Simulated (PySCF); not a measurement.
Precursor series Mo F-CH3. Gas-phase values, no solvent. One relaxed conformer stands for each flexible species; it need not be the lowest. In the def2 sets, heavy atoms carry core potentials. All members: neutral, multiplicity 1. Level: B3LYP-D3(BJ)/def2-TZVP // BP86-D3(BJ)/def2-SVP (PySCF), beside PBE-D3(BJ)/def2-TZVP // BP86-D3(BJ)/def2-SVP (PySCF) at the same geometries. B3LYP has the VWN-RPA correlation part, as in Gaussian.  Orbital energies are measured against the vacuum level.

```json
[
 {"species": "[Mo(F)6]", "LUMO, PBE (eV)": "-6.35", "LUMO, B3LYP-D3(BJ) (eV)": "withheld"},
 {"species": "[Mo(F)5(CH3)]", "LUMO, PBE (eV)": "-5.69", "LUMO, B3LYP-D3(BJ) (eV)": "-5.32"},
 {"species": "[Mo(F)4(CH3)2]", "LUMO, PBE (eV)": "-5.11", "LUMO, B3LYP-D3(BJ) (eV)": "-4.59"},
 {"species": "[Mo(F)3(CH3)3]", "LUMO, PBE (eV)": "-4.38", "LUMO, B3LYP-D3(BJ) (eV)": "-3.79"},
 {"species": "[Mo(F)(CH3)5]", "LUMO, PBE (eV)": "-3.50", "LUMO, B3LYP-D3(BJ) (eV)": "-2.79"},
 {"species": "[Mo(CH3)6]", "LUMO, PBE (eV)": "-3.04", "LUMO, B3LYP-D3(BJ) (eV)": "-2.37"}
]
```

**Question.** Fit y = a + b·x, y being the LUMO at the first level, to the 5 complete rows by least squares, with x = the PBE value in eV. Give a, b and the rms residual, and predict the withheld value.

**Answer.** Means of the 5 rows: x̄ = -4.344, ȳ = -3.772 eV. Σ(x − x̄)² = 4.8125 and Σ(x − x̄)(y − ȳ) = 5.3679, so b = 1.115 and a = ȳ − b·x̄ = 1.072 eV. The rms residual is 0.041 eV. At x = -6.35 the line gives -6.01 eV, outside the range of the fitted rows. The run for [Mo(F)6] gave -6.24 eV, so the line is off by 0.23 eV, more than twice the rms residual.

Codes: PySCF.
